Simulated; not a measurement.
`[SiH3][GeH2][CH2]S` + `B[SiH2]N` → `B[SiH2]N[SiH3]` + `S[CH2][GeH3]`  (cleavage of the Si–Ge bond)

Calculated with an electronic-structure code (gas phase, PBE0-D4/def2-TZVP geometries, no zero-point term in ΔE). CBS: MP2 limit from def2 TZ/QZ plus the TZ coupled-cluster correction, frozen cores. DFT in def2-TZVPP. For Ge outer-core shells are correlated without core-valence functions, which leaves a few kJ/mol of doubt a bond. Scalar relativity is left out up to krypton. Each species was taken in one conformer, which may not be the lowest.

```
         level  ΔE (kJ/mol)  difference from CCSD(T)/CBS
     r2SCAN-D4        -30.1                          4.8
        B97M-V        -36.1                         -1.2
    r2SCAN0-D4        -32.1                          2.8
        r2SCAN        -30.4                          4.5
          PBE0        -25.3                          9.6
       r2SCANh        -31.3                          3.6
       LC-ωPBE        -32.8                          2.1
 CCSD/def2-SVP        -39.0                         -4.1
MP2/def2-QZVPP        -39.3                         -4.4
  HF/CBS(def2)        -55.9                        -21.0
   CCSD(T)/CBS        -34.9                            0
```

Largest T1 diagnostic among the species: 0.011.

In def2-TZVPP, CCSD(T) changes the Hartree–Fock value by +17.6 kJ/mol (the triples alone add +2.1 kJ/mol) and MP2 changes it by +14.3 kJ/mol. From PBE to PBE0 (25 % exact exchange), in def2-TZVPP and without D4, ΔE moves by −5.3 kJ/mol. Leaving LDA and LC-ωPBE aside and taking each functional with its dispersion term where it has one, the values, not all of them listed here, spread over 20.8 kJ/mol, from BHLYP-D4 to PBE-D4.

CCSD(T)/CBS has its own doubt, a few kJ/mol and more with outer-core shells, so smaller differences from it don't rank the levels.

Wall times of runs on species here (9 to 12 atoms): PBE-D4/def2-TZVPP single point (4 runs), 2.2 to 3.6 s each; PBE0-D4/def2-TZVPP single point (4 runs), 2.5 to 4.4 s each; CCSD(T)/def2-SVP single point (4 runs), 1.5 to 11 s each; B97M-V/def2-TZVPP single point (4 runs), 6.5 to 14 s each; PBE0-D4/def2-TZVP relaxation (4 runs), 23 to 44 s each; PBE0-D4/def2-TZVP vibrational analysis (4 runs), 73 s to 4.1 min each. They ran on 2 to 4 threads of Arm Neoverse V1 or Arm Neoverse V2 (where recorded). Some hosts were shared, so the times are rough. The program was a development build.
